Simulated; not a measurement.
The gradient vanishes at this geometry of CH5NSi2, reached from a start meant as CH5NSi2 (point group Cs).

```xyz
9

Si    -1.0978    -0.2089    -0.4521
C     -0.3716     0.4941     1.1788
N      0.9105     0.4853     1.1110
Si     1.2337    -0.1983    -0.5130
H     -1.8747    -1.4734    -0.3161
H     -1.9097     0.7463    -1.2579
H     -0.8621     0.8714     2.0862
H      1.9684     0.7525    -1.3893
H      2.0033    -1.4690    -0.4475
```
Charge 0, spin multiplicity 1.

### Question
Minimum or saddle, according to PBE0/def2-TZVP, restricted?

### Answer
Minimum. Harmonic wavenumbers (cm⁻¹): 159, 364, 427, 448, 556, 579 (the lowest ones). The intended structure (SMILES [SiH3]C1=N[SiH2]1) lies 15.8 kcal/mol higher at this level.
